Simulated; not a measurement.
Sg15+, configuration [Rn] 5f5 (the NIST ground configuration). Method: scalar-relativistic Kohn-Sham, LB94 model potential, spin-polarised, spherical densities, finite nucleus; open shells are filled with parallel spins first (spin-orbit coupling, left out, can overturn this in heavy ions); Fermi nuclear charge, rms radius 5.97 fm (estimated from 0.836 A^(1/3) + 0.57 fm); computed with a radial shooting solver on a logarithmic mesh with Libxc functionals.

Radial electron density D(r) = 4 pi r^2 rho(r):

```
   r/bohr * D(r) (the largest magnitude, 218, reaches the edge; | marks zero)
0.0004736 |    *
0.0006317 |      *
0.0008425 |         *
 0.001115 |             *
 0.001487 |                 *
 0.001983 |                       *
 0.002645 |                             *
 0.003528 |                                  *
 0.004668 |                                      *
 0.006225 |                                        *
 0.008303 |                                      *
  0.01107 |                                   *
  0.01477 |                                  *
   0.0197 |                                        *
  0.02607 |                                                 *
  0.03477 |                                                      *
  0.04637 |                                                *
  0.06185 |                                           *
  0.08249 |                                                  *
   0.1091 |                                                   *
   0.1456 |                                     *
   0.1942 |                                     *
    0.259 |                                       *
   0.3454 |                      *
    0.457 |               *
   0.6095 |            *
   0.8129 |       *
    1.084 |   *
    1.446 |*
    1.913 *
    2.552 *
```

D(r) has 4 maxima, at r = 0.00618, 0.0339, 0.0976, 0.233 bohr, and minima at 0.0135, 0.0604, 0.168 bohr, inside which lie 1.79, 10.64, 30.23 electrons.

Timing: the calculation behind this needed 0.42 s of wall time on one thread (processor not recorded).
